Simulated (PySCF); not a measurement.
Dipole moment and polarisability of `N#C[C@@H]1C[SiH2][SiH2][C@H]1F`

Species: C4H8FNSi2.
Numbering: `[N:1]#[C:2][C@@H:3]1[CH2:4][SiH2:5][SiH2:6][C@H:7]1[F:8]` (hydrogens: H9 on C3; H10, H11 on C4; H12, H13 on Si5; H14, H15 on Si6; H16 on C7)

Cartesian coordinates in Å at the GFN2-xTB level; atoms count from 1:
```
atom  x, y, z in Å
N1    -0.030    2.542    1.474
C2    -0.381    1.795    0.682
C3    -0.819    0.838   -0.302
C4    -1.312   -0.445    0.389
Si5    0.180   -1.399    1.135
Si6    1.706   -0.503   -0.363
C7     0.345    0.549   -1.263
F8    -0.159   -0.187   -2.329
H9    -1.644    1.296   -0.867
H10   -1.809   -1.059   -0.364
H11   -2.063   -0.187    1.136
H12   -0.107   -2.837    1.089
H13    0.351   -1.012    2.538
H14    2.695    0.456    0.138
H15    2.330   -1.322   -1.402
H16    0.709    1.484   -1.703
```

Level: wB97X-D/def2-SVPD (PySCF), static field, nuclei fixed, core orbitals frozen in the response. The polarisability tensor in these axes (au):

```
x    99.23  -0.68  -3.18
y    -0.68 103.06   0.06
z    -3.18   0.06  98.94
```

**Question.** Diagonalise the tensor; give its mean and Δα, where Δα² is half the sum of the squared differences of the eigenvalues.

**Answer.** Principal values 95.87, 102.01 and 103.35 au; mean 100.41 au = 14.88 Å³ = 16.56 × 10⁻⁴⁰ C²·m²/J; Δα = 6.90 au (7 % of the mean).

**Question.** What is the dipole moment, and where does it point?

**Answer.** (-0.61, -2.05, -0.98) D, 2.35 D in size, pointing from the negative to the positive side. Measured along this direction, the outermost atoms are N1 at the negative end and H12 at the positive end.

**Question.** In a dilute gas of rigid molecules at 273 K, how does the orientational term μ²/3kT compare with the electronic polarisability?

**Answer.** In Gaussian units μ²/3kT = 49.01 Å³ against 14.88 Å³, a ratio of 3.29; the Debye molar polarisation (4π/3)N_A(α + μ²/3kT) is 161.2 cm³/mol, leaving out the vibrational part.

**Question.** Rayleigh depolarisation ratio (linearly polarised light, static tensor)?

**Answer.** ρ = 3Δα²/(45ᾱ² + 4Δα²) = 142.9/(453696 + 190.6) = 0.000315.

**Question.** Molar refractivity from α?

**Answer.** Lorentz–Lorenz: R = (4π/3)N_A α = 2.5225 cm³/(mol·Å³) × 14.88 Å³ = 37.5 cm³/mol, in the limit of long wavelengths.

**Question.** Refractivity n − 1 of an ideal gas of it at 298.15 K and 1 atm, from the electronic α?

**Answer.** N = p/kT = 2.4615 × 10¹⁹ cm⁻³, so n − 1 = 2π × N × 14.88 × 10⁻²⁴ cm³ = 2301 × 10⁻⁶ at long wavelengths, for an ideal gas.

Geometry: GFN2-xTB, one conformer, isolated molecule.

The run behind these numbers computed excited states as well. Hardware: one thread, Arm Neoverse V1 (aarch64), shared host. Cost: 2.1 min wall, 1.0 GiB resident at most.
